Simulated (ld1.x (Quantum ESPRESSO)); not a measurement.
**Mn: excitation energies, all-electron against PAW**

manganese, PAW, made with ld1.x (Quantum ESPRESSO) 7.5 (PBEsol, scalar-relativistic). Core [Ar], reference 3d5 4s1.5 4p0.5. Waves: 4s (bound): rcut 2.35, rcutus 2.80 bohr; 4s channel at 1.3 Ry: rcut 2.35, rcutus 2.80 bohr; 4p (bound): rcut 2.45, rcutus 3.00 bohr; 4p channel at 1.35 Ry: rcut 2.45, rcutus 3.00 bohr; 3d (bound): rcut 1.10, rcutus 1.20 bohr; 3d channel at -0.05 Ry: rcut 1.10, rcutus 1.20 bohr. Local part: all-electron potential smoothed inside 2.20 bohr (lloc = -1). Core correction: Bessel-smoothed model core inside 1.00 bohr. Augmentation charge: BG, radius 0.80 bohr.

Energies are relative to the spin-unpolarised reference configuration 3d5 4s1.5 4p0.5; without spin polarisation the order of configurations can differ from experiment.

```tsv
valence configuration	charge	ΔE all-electron (eV)	error AE − PS (meV)
3d5 4s2 4p0	0	-1.915	+2.2
3d5 4s1 4p0	+1	6.517	+2.1
3d5 4s0 4p0	+2	22.028	+4.0
3d5 4s1.5 4p0	+0.5	1.455	-0.2
3d5.5 4s1.5 4p0	0	-2.401	-19
3d3 4s0 4p0	+4	105.229	-1963
3d6 4s1 4p0	0	-2.281	-59
```

Levels in the configuration 3d5.5 4s1.5 4p0:

```
level  all-electron (eV)  pseudo (eV)
   3d             -4.914       -4.857
   4s             -4.598       -4.602
```

Time and hardware: the calculation behind this needed 1.7 s of wall time on one thread (processor not recorded).
